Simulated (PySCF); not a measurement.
Constitutional and geometric isomers with formula C5H12. Gas-phase values, no solvent. One relaxed conformer stands for each flexible species; it need not be the lowest. Strings in code marks are SMILES.

The HOMO–LUMO gap from two functionals at the same geometries (B3LYP-D3(BJ)/def2-TZVP), both in PySCF: PBE-D3(BJ)/def2-TZVP and B3LYP-D3(BJ)/def2-TZVP. B3LYP has the VWN-RPA correlation part, as in Gaussian. 

```tsv
species	PBE-D3(BJ)/def2-TZVP (eV)	B3LYP-D3(BJ)/def2-TZVP (eV)
`CCC(C)C` (C–C–C–C torsion 63°)	7.84	9.48
`CCCCC` (C–C–C–C torsion -180°, C–C–C–C torsion 180°)	7.98	9.58
`CC(C)(C)C`	7.83	9.44
```

Over these rows, drawn at random from the members with no instability flagged (it was tested for open shells, ions and some series alone), PBE minus B3LYP-D3(BJ): mean -1.62 eV, from -1.63 eV to -1.60 eV.
